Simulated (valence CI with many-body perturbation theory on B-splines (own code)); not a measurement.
# E1 line list for Ra55+

Level of theory: relativistic CI+MBPT: five valence electrons over a frozen Dirac-Fock core [Ar] 3d10, radial functions for each j: 9 s, 9 p, 8 d, 6 f, 3 g, 1 h, with the one-electron correlation potential Σ1 (screened to all orders), the two-electron term Σ2, the three-electron term Σ3, Breit, model QED; selected single and double excitations, second order for the rest (own B-spline code, finite nucleus).

No measured spectrum was set against this ion. As an estimate, large intervals hold to a few tenths of a per cent, small ones and those within an open d or f shell to about a per cent. Among the levels kept, up to 350 cm⁻¹ of a level comes from second order outside the variational space, and about a tenth of that is noise between levels of different J, which matters for small intervals.

Lines 1 to 50 of 199 in falling wavelength, among levels below 50.409 Ry, chosen from the strongest by gf and those to the six lowest levels. Wavelengths and rates use the calculated energies. Electric multipoles are in the length gauge, E1 and E2 with the static RPA response of the core. Weak lines are less certain than strong ones. Lines between different terms over intervals too small for the method are left out, as are lines whose strength nearly cancels. The highest levels of a list are the least certain.

Levels are named by their leading jj configuration (3d3/2^4 stands for four electrons in 3d with j = 3/2), which in mixed levels can hold well under half, so a name can repeat and another be missing. Letters in brackets count levels of one name in rising energy.

| λ vac (Å) | Upper | Lower | A (s⁻¹) | S (a.u.) |
| --- | --- | --- | --- | --- |
| 538.1 | (4s^2 4p1/2^2 4d5/2) J=5/2 | (4s^2 4p1/2 4p3/2^2) J=5/2 | 4.98e+05 | 2.30e-04 |
| 418.6 | (4s^2 4p1/2 4p3/2^2) J=3/2 | (4s^2 4p1/2^2 4d3/2) J=3/2 | 1.26e+04 | 1.82e-06 |
| 414.5 | (4s^2 4p1/2^2 4d5/2) J=5/2 | (4s^2 4p1/2 4p3/2^2) J=3/2 | 5.24e+05 | 1.10e-04 |
| 339.8 | (4s^2 4p1/2 4p3/2^2) J=5/2 | (4s^2 4p1/2^2 4d3/2) J=3/2 | 1.95e+06 | 2.27e-04 |
| 273.4 | (4s^2 4p1/2 4p3/2^2) J=1/2 | (4s^2 4p1/2^2 4d3/2) J=3/2 | 3.50e+04 | 7.05e-07 |
| 116.6 | (4s 4p1/2^2 4p3/2 4d3/2) J=3/2 [a] | (4s^2 4p1/2 4p3/2 4d3/2) J=1/2 [b] | 1.89e+09 | 5.91e-03 |
| 116.3 | (4s 4p1/2^2 4p3/2 4d3/2) J=5/2 [a] | (4s^2 4p1/2 4p3/2 4d3/2) J=3/2 [b] | 4.90e+09 | 2.28e-02 |
| 116.3 | (4s 4p1/2^2 4p3/2 4d3/2) J=1/2 [a] | (4s^2 4p1/2 4p3/2 4d3/2) J=1/2 [b] | 2.19e+09 | 3.40e-03 |
| 106.9 | (4s 4p1/2^2 4p3/2 4d3/2) J=7/2 | (4s^2 4p1/2 4p3/2 4d3/2) J=5/2 [b] | 1.26e+10 | 6.08e-02 |
| 101.0 | (4s 4p1/2^2 4p3/2 4d5/2) J=3/2 [a] | (4s^2 4p1/2 4p3/2 4d5/2) J=1/2 | 1.56e+09 | 3.17e-03 |
| 100.0 | (4s 4p1/2^2 4p3/2 4d3/2) J=3/2 [b] | (4s^2 4p1/2 4p3/2 4d3/2) J=1/2 [b] | 4.78e+09 | 9.45e-03 |
| 99.43 | (4s 4p1/2^2 4p3/2 4d5/2) J=3/2 [a] | (4s^2 4p1/2 4p3/2 4d5/2) J=3/2 [b] | 1.55e+09 | 3.00e-03 |
| 99.12 | (4s 4p1/2^2 4p3/2 4d3/2) J=3/2 [b] | (4s^2 4p1/2 4p3/2 4d3/2) J=3/2 [b] | 1.16e+10 | 2.24e-02 |
| 98.36 | (4s 4p1/2^2 4p3/2 4d5/2) J=9/2 | (4s^2 4p1/2 4p3/2 4d5/2) J=9/2 | 1.44e+10 | 6.77e-02 |
| 97.82 | (4s 4p1/2 4p3/2^3) J=3/2 [a] | (4s^2 4p3/2^3) J=3/2 | 2.54e+09 | 4.70e-03 |
| 97.48 | (4s 4p1/2^2 4p3/2 4d5/2) J=7/2 [a] | (4s^2 4p1/2 4p3/2 4d5/2) J=7/2 [b] | 9.08e+09 | 3.32e-02 |
| 97.20 | (4s 4p1/2^2 4p3/2 4d3/2) J=3/2 [b] | (4s^2 4p1/2 4p3/2 4d3/2) J=5/2 [b] | 2.31e+09 | 4.19e-03 |
| 96.89 | (4s 4p1/2^2 4p3/2 4d3/2) J=5/2 [a] | (4s^2 4p1/2 4p3/2 4d3/2) J=7/2 | 4.17e+09 | 1.12e-02 |
| 96.50 | (4s 4p1/2^2 4p3/2 4d5/2) J=7/2 [a] | (4s^2 4p1/2 4p3/2 4d5/2) J=5/2 [b] | 1.31e+10 | 4.64e-02 |
| 95.28 | (4s 4p1/2^2 4p3/2^2) J=5/2 | (4s^2 4p1/2 4p3/2^2) J=5/2 | 1.63e+10 | 4.18e-02 |
| 93.78 | (4s 4p1/2^2 4p3/2 4d3/2) J=1/2 [b] | (4s^2 4p1/2 4p3/2 4d3/2) J=1/2 [b] | 1.73e+10 | 1.41e-02 |
| 92.99 | (4s 4p1/2^2 4p3/2 4d3/2) J=1/2 [b] | (4s^2 4p1/2 4p3/2 4d3/2) J=3/2 [b] | 8.30e+09 | 6.59e-03 |
| 92.98 | (4s 4p1/2^2 4p3/2 4d3/2) J=5/2 [b] | (4s^2 4p1/2 4p3/2 4d3/2) J=3/2 [b] | 2.80e+09 | 6.67e-03 |
| 92.58 | (4s 4p1/2^2 4p3/2 4d5/2) J=9/2 | (4s^2 4p1/2 4p3/2 4d5/2) J=7/2 [a] | 2.78e+10 | 1.09e-01 |
| 92.42 | (4s 4p1/2^2 4p3/2 4d3/2) J=5/2 [a] | (4s^2 4p1/2 4p3/2 4d3/2) J=3/2 [a] | 6.77e+09 | 1.58e-02 |
| 91.96 | (4s 4p1/2^2 4p3/2 4d3/2) J=7/2 | (4s^2 4p1/2 4p3/2 4d3/2) J=7/2 | 2.03e+10 | 6.23e-02 |
| 91.91 | (4s 4p1/2^2 4p3/2 4d3/2) J=3/2 [a] | (4s^2 4p1/2 4p3/2 4d3/2) J=1/2 [a] | 4.09e+09 | 6.27e-03 |
| 91.85 | (4s 4p1/2^2 4p3/2 4d3/2) J=3/2 [a] | (4s^2 4p1/2 4p3/2 4d3/2) J=3/2 [a] | 1.63e+10 | 2.49e-02 |
| 91.81 | (4s 4p1/2^2 4p3/2 4d5/2) J=5/2 [a] | (4s^2 4p1/2 4p3/2 4d5/2) J=5/2 [a] | 2.12e+10 | 4.85e-02 |
| 91.75 | (4s 4p1/2^2 4p3/2 4d3/2) J=5/2 [a] | (4s^2 4p1/2 4p3/2 4d3/2) J=5/2 [a] | 2.02e+10 | 4.62e-02 |
| 91.70 | (4s 4p1/2^2 4p3/2 4d3/2) J=1/2 [a] | (4s^2 4p1/2 4p3/2 4d3/2) J=1/2 [a] | 2.46e+10 | 1.88e-02 |
| 91.64 | (4s 4p1/2^2 4p3/2 4d3/2) J=1/2 [a] | (4s^2 4p1/2 4p3/2 4d3/2) J=3/2 [a] | 1.06e+10 | 8.03e-03 |
| 91.29 | (4s 4p1/2^2 4p3/2 4d3/2) J=5/2 [b] | (4s^2 4p1/2 4p3/2 4d3/2) J=5/2 [b] | 1.28e+10 | 2.89e-02 |
| 91.18 | (4s 4p1/2^2 4p3/2 4d3/2) J=3/2 [a] | (4s^2 4p1/2 4p3/2 4d3/2) J=5/2 [a] | 1.65e+10 | 2.46e-02 |
| 91.15 | (4s 4p1/2^2 4p3/2 4d5/2) J=7/2 [b] | (4s^2 4p1/2 4p3/2 4d5/2) J=7/2 [b] | 7.88e+09 | 2.35e-02 |
| 90.75 | (4s 4p1/2^2 4p3/2 4d5/2) J=1/2 | (4s^2 4p1/2 4p3/2 4d5/2) J=1/2 | 4.89e+09 | 3.60e-03 |
| 90.50 | (4s 4p1/2^2 4p3/2^2) J=5/2 | (4s^2 4p1/2 4p3/2^2) J=3/2 | 2.36e+10 | 5.17e-02 |
| 90.29 | (4s 4p1/2^2 4p3/2 4d5/2) J=7/2 [b] | (4s^2 4p1/2 4p3/2 4d5/2) J=5/2 [b] | 1.23e+10 | 3.59e-02 |
| 90.09 | (4s 4p1/2^2 4p3/2 4d5/2) J=5/2 [a] | (4s^2 4p1/2 4p3/2 4d5/2) J=3/2 [a] | 2.72e+10 | 5.90e-02 |
| 89.91 | (4s 4p1/2 4p3/2^3) J=5/2 | (4s^2 4p3/2^3) J=3/2 | 2.69e+10 | 5.79e-02 |
| 89.49 | (4s 4p1/2^2 4p3/2 4d5/2) J=1/2 | (4s^2 4p1/2 4p3/2 4d5/2) J=3/2 [b] | 4.35e+10 | 3.08e-02 |
| 88.58 | (4s 4p1/2^2 4p3/2 4d5/2) J=3/2 [b] | (4s^2 4p1/2 4p3/2 4d5/2) J=1/2 | 2.42e+10 | 3.32e-02 |
| 88.06 | (4s 4p1/2^2 4p3/2^2) J=1/2 | (4s^2 4p1/2 4p3/2^2) J=1/2 | 5.28e+10 | 3.56e-02 |
| 87.38 | (4s 4p1/2^2 4p3/2 4d5/2) J=3/2 [b] | (4s^2 4p1/2 4p3/2 4d5/2) J=3/2 [b] | 3.18e+10 | 4.19e-02 |
| 87.32 | (4s 4p1/2^2 4p3/2 4d3/2) J=7/2 | (4s^2 4p1/2 4p3/2 4d3/2) J=5/2 [a] | 4.63e+09 | 1.22e-02 |
| 86.86 | (4s 4p1/2^2 4p3/2 4d5/2) J=3/2 [a] | (4s^2 4p1/2 4p3/2 4d5/2) J=5/2 [a] | 3.90e+10 | 5.05e-02 |
| 86.84 | (4s 4p1/2^2 4p3/2^2) J=3/2 | (4s^2 4p1/2 4p3/2^2) J=1/2 | 2.57e+07 | 3.32e-05 |
| 85.59 | (4s 4p1/2^2 4p3/2 4d5/2) J=7/2 [a] | (4s^2 4p1/2 4p3/2 4d5/2) J=9/2 | 1.67e+10 | 4.14e-02 |
| 85.32 | (4s 4p1/2^2 4p3/2 4d5/2) J=3/2 [a] | (4s^2 4p1/2 4p3/2 4d5/2) J=3/2 [a] | 1.14e+10 | 1.39e-02 |
| 83.63 | (4s 4p1/2^2 4p3/2 4d5/2) J=5/2 [b] | (4s^2 4p1/2 4p3/2 4d5/2) J=7/2 [b] | 5.42e+10 | 9.39e-02 |

The run behind this needed 3.7 min (wall time) on one thread of Arm Neoverse V1. The host was shared with other jobs, which can slow a run.
